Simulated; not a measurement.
Pu II, 93 electrons, occupied as [Hg] 5f6 6p4 7s1 6d2 (not the ground configuration). Method: scalar-relativistic Kohn-Sham, revPBE, spin-polarised, spherical densities, finite nucleus; open shells are filled with parallel spins first (spin-orbit coupling, left out, can overturn this in heavy ions); Fermi nuclear charge, rms radius 5.8948 fm; computed with a radial shooting solver on a logarithmic mesh with Libxc functionals.

Local quantities along the radius. ELF = 1/(1 + alpha^2) is the electron localisation function; alpha = (tau - tau_W)/tau_unif compares the Pauli kinetic energy density with that of the uniform gas (summed over spins); -r V(r) is the screened charge that the Kohn-Sham potential of spin up presents (atomic units); r v_xc is r times the local exchange-correlation potential of spin up (hartree bohr). tau is taken from the large components.

r (bohr)    ELF    alpha  -r V(r)   r v_xc
0.001178  0.999  0.02249    93.26  -0.1866
0.001371  0.999  0.02454    93.12  -0.2006
0.001609  0.999  0.02722    92.96  -0.2175
0.001888  0.999  0.03064    92.76  -0.2367
0.002198  0.999  0.03480    92.55  -0.2570
0.002579  0.998  0.04053    92.29  -0.2803
0.003027  0.998  0.04821    91.99  -0.3055
0.003552  0.997  0.05874    91.64  -0.3322
0.004135  0.995  0.07268    91.25  -0.3586
0.004852  0.991  0.09370    90.79  -0.3867
0.005694  0.985   0.1249    90.26  -0.4143
0.006629  0.972   0.1697    89.68  -0.4392
0.007779  0.944   0.2428    88.98  -0.4627
0.009129  0.886   0.3587    88.19  -0.4826
0.01071   0.774   0.5398    87.28  -0.4979
0.01247   0.617   0.7883    86.30  -0.5085
0.01464   0.450    1.106    85.14  -0.5171
0.01718   0.351    1.361    83.82  -0.5294
0.01999   0.342    1.388    82.43  -0.5582
0.02346   0.420    1.176    80.81  -0.6183
0.02754   0.557   0.8910    79.00  -0.6995
0.03231   0.683   0.6817    76.99  -0.7810
0.03762   0.741   0.5909    74.87  -0.8441
0.04415   0.726   0.6144    72.42  -0.8865
0.0518    0.619   0.7851    69.72  -0.9001
0.06031   0.457    1.090    66.94  -0.8936
0.07077   0.353    1.354    63.78  -0.8992
0.08305   0.404    1.216    60.45  -0.9764
0.09746   0.567   0.8731    56.92   -1.108
0.1135    0.687   0.6754    53.39   -1.210
0.1332    0.686   0.6769    49.50   -1.248
0.1563    0.524   0.9528    45.47   -1.207
0.1819    0.335    1.410    41.55   -1.144
0.2135    0.350    1.361    37.44   -1.208
0.2505    0.564   0.8793    33.40   -1.387
0.294     0.705   0.6461    29.43   -1.510
0.3422    0.692   0.6665    25.85   -1.506
0.4016    0.524   0.9522    22.35   -1.382
0.4713    0.323    1.448    19.14   -1.229
0.5487    0.349    1.365    16.42   -1.238
0.6439    0.563   0.8816    13.85   -1.369
0.7556    0.650   0.7345    11.49   -1.427
0.8867    0.574   0.8609    9.399   -1.396
1.032     0.462    1.078    7.712   -1.337
1.211     0.424    1.165    6.270   -1.306
1.422     0.476    1.050    5.124   -1.301
1.655     0.517   0.9669    4.243   -1.273
1.942     0.484    1.032    3.494   -1.201
2.279     0.400    1.225    2.910   -1.099
2.674     0.339    1.395    2.482   -1.002
3.113     0.334    1.412    2.194  -0.9254
3.654     0.351    1.361    1.949  -0.8184
4.288     0.329    1.429    1.710  -0.6550
4.991     0.244    1.759    1.541  -0.5211
5.858     0.122    2.678    1.486  -0.4808
6.874     0.036    5.150    1.464  -0.4631
8.067     0.006    13.04    1.348  -0.3475
9.391     0.001    42.06    1.205  -0.2051

On this mesh the ELF has minima near r = 0.020, 0.071, 0.18, 0.47, 1.2 bohr, which separate the shells, and maxima near 0.038 (0.74), 0.11 (0.69), 0.29 (0.71), 0.76 (0.65), 1.7 (0.52), 3.7 (0.35).

Run time: the run behind this took 0.35 s on one thread (processor not recorded).
